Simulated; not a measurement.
Task: These are the eigenvalues of the occupied orbitals of an atom or ion with whole-number occupations (hartree). Calculated with a radial shooting solver on a logarithmic mesh with Libxc functionals: non-relativistic Kohn-Sham, PBE, spin-polarised, spherical densities, point nucleus.

| orbital | eigenvalue |
|---|---|
| 1s up | -4218.761 |
| 1s down | -4218.758 |
| 2s up | -748.6915 |
| 2s down | -748.6861 |
| 2p up | -726.2268 |
| 2p down | -726.2230 |
| 3s up | -199.3711 |
| 3s down | -199.3211 |
| 3p up | -188.2284 |
| 3p down | -188.1823 |
| 3d up | -167.4059 |
| 3d down | -167.3716 |
| 4s up | -58.56505 |
| 4s down | -58.54402 |
| 4p up | -53.30301 |
| 4p down | -53.28062 |
| 4d up | -43.46207 |
| 4d down | -43.43572 |
| 4f up | -29.74505 |
| 4f down | -29.70513 |
| 5s up | -19.66387 |
| 5s down | -19.50232 |
| 5p up | -17.51239 |
| 5p down | -17.34505 |
| 5d up | -13.67112 |
| 5d down | -13.49214 |
| 5f up | -8.95735 |
| 6s up | -8.89335 |

Which element is it, and in what charge state? The configuration may be excited. Open shells, if any, are filled with parallel spins first.

Result: Z = 98, californium, charge +14: Cf14+ in [Xe] 4f14 5d10 5f5 6s1. The list shows which subshells hold electrons but not how many an open one holds; the 1s level, -4218.8 hartree, gives Z - s = 91.9 by -(Z - s)^2/2, which with screening narrows Z to a few neighbours, and the depths of the outer levels then fix element, charge and occupations together.

Cost: the calculation behind this took 0.48 s on one thread (processor not recorded).
